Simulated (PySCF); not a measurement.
**Electronic absorption of C3H11PSSi**

Compound: C3H11PSSi.
Geometry (PBE0-D3(BJ)/def2-SVP, Å), atoms numbered from 1 in this order:
```xyz
17
C3H11PSSi angstrom
C      2.805    0.143    0.098
S      1.647    0.807   -1.117
C      0.363   -0.465   -1.093
P     -0.449   -0.651    0.586
C     -2.098   -1.337    0.070
Si    -1.017    1.525    0.868
H      3.630    0.865    0.171
H      3.211   -0.827   -0.229
H      2.339    0.030    1.087
H     -0.369   -0.144   -1.852
H      0.776   -1.436   -1.416
H     -2.757   -1.386    0.950
H     -1.955   -2.366   -0.295
H     -2.597   -0.750   -0.717
H     -1.409    2.174   -0.424
H      0.067    2.301    1.534
H     -2.210    1.523    1.777
```

Method used: TDDFT wB97X-D/def2-SVPD, vertical, gas phase, core orbitals frozen in the response in PySCF.

**Question.** What does the calculation give for the low-lying excited states?

**Answer.** 

```
state  E (eV)  λ (nm)  ν̃ (cm⁻¹)       f  |μ| (D)     main configurations (H = HOMO, L = LUMO)
   S1    5.43   228.5      43760  0.0058     0.53                       H→L (56%), H→L+3 (17%)
   S2    5.77   215.0      46520  0.0038     0.42                    H→L+1 (73%), H-1→L+1 (9%)
   S3    6.07   204.4      48930   0.095     2.03          H-1→L (28%), H→L (25%), H→L+2 (17%)
   S4    6.21   199.7      50080   0.054     1.51                   H-1→L+1 (40%), H→L+2 (21%)
   S5    6.47   191.7      52180  0.0075     0.55         H-1→L (32%), H→L+3 (28%), H→L+4 (9%)
   S6    6.61   187.6      53320  0.0057     0.48        H→L+5 (40%), H→L+2 (13%), H→L+4 (12%)
   S7    6.74   183.9      54370  0.0017     0.26      H→L+2 (22%), H→L+5 (17%), H-1→L+1 (16%)
   S8    6.93   178.8      55930  0.0073     0.53                   H-1→L+2 (47%), H→L+4 (20%)
   S9    6.97   177.9      56210   0.023     0.93        H→L+4 (23%), H→L+2 (12%), H→L+5 (10%)
  S10    7.22   171.6      58270   0.041     1.22  H-1→L+3 (36%), H-1→L+5 (17%), H-1→L+2 (13%)
```

Triplets, Tamm–Dancoff:

```tsv
state	E (eV)	λ (nm)	main configurations (H = HOMO, L = LUMO)
T1	4.95	250.5	H→L (60%)
T2	5.18	239.5	H→L+1 (26%), H-1→L (23%), H-1→L+1 (9%)
T3	5.28	234.8	H-1→L (26%), H→L+1 (19%), H→L+3 (12%)
T4	5.91	209.7	H→L+3 (21%), H→L+5 (18%), H→L+8 (9%)
```

The lowest singlet comes at 229 nm (524 kJ/mol) in the ultraviolet; it is weak; its leading configuration is HOMO→LUMO (56%). The strongest level in the table is S3 at 6.07 eV (204 nm, f = 0.095). Löwdin shares by element: HOMO sulfur 43%, phosphorus 26%, carbon 16% or more (atoms not listed hold the other 16%); LUMO sulfur 24%, phosphorus 20%, silicon 17%, hydrogen 8% or more (atoms not listed hold the other 31%). The oscillator strengths of these states sum to 0.244; summed over the whole spectrum of an exact calculation they would give the number of electrons, 74 (Thomas–Reiche–Kuhn). Orbital energies (eV): HOMO-3 -10.71, HOMO-2 -10.51, HOMO-1 -8.68, HOMO -8.13, LUMO 1.74, LUMO+1 2.03, LUMO+2 2.14. Of the 10 states listed, 4 reach f = 0.01 and none stays under 0.0005. The vertical ionisation energy (ΔSCF) is 8.25 eV, 1.03 eV above S10. Only the lowest 10 singlets were computed, as vertical energies without vibronic structure.

One conformer stands for the species.

Without π bonds the low states are Rydberg-like; a valence basis with one diffuse set may place them up to an eV too high.

Time and hardware: the TDDFT wB97X-D/def2-SVPD run behind this (17 atoms in its input) took 2.4 min (wall time) on one thread of Arm Neoverse V2, with a peak memory of 0.99 GiB. The host was shared with other jobs, which can slow a run.
